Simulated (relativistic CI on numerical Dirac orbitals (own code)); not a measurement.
Am7+: N4,5 absorption edge

Computed with this model: Dirac-Coulomb-Breit CI, orbitals from a KLI potential per configuration, QED by a radiative potential, multiplet model of core-to-valence dipole absorption, unscaled Slater integrals; configurations [Rn] 5f2 → [Kr] 4d9 4f14 5s2 5p6 5d10 5f3 6s2 6p6; 300 K; Lorentzian 1.8 eV and Gaussian 0.5 eV FWHM. Energies are those of the free ion, without screening or charge transfer. The configuration is assumed, with all valence electrons in the open shell; the free ion's ground configuration is another. The branching ratio is the share of the lower-energy edge in the whole absorption, uncertain by about 0.02 where the edges overlap. S is read from ⟨S²⟩ = S(S + 1).

Case free ion, the dichroism is that of the ground state at zero temperature, magnetised by magnetic field 10 T along z. The dichroism I(Δm = −1) − I(Δm = +1), over the sum of the three polarisations, integrates to -0.0071 on the lower edge and -0.1054 on the upper edge. The branching ratio is 0.727.

Task: Use the orbital sum rule with 12 holes to get ⟨Lz⟩.

Result: For a d → f edge ⟨Lz⟩ = 3 × n_h × (sum of both integrals) in this sign convention = -4.05; the ground state itself has ⟨Lz⟩ = -4.70 and ⟨Sz⟩ = 0.70. The rule assumes one radial integral for both edges, which relativistic orbitals only approach.
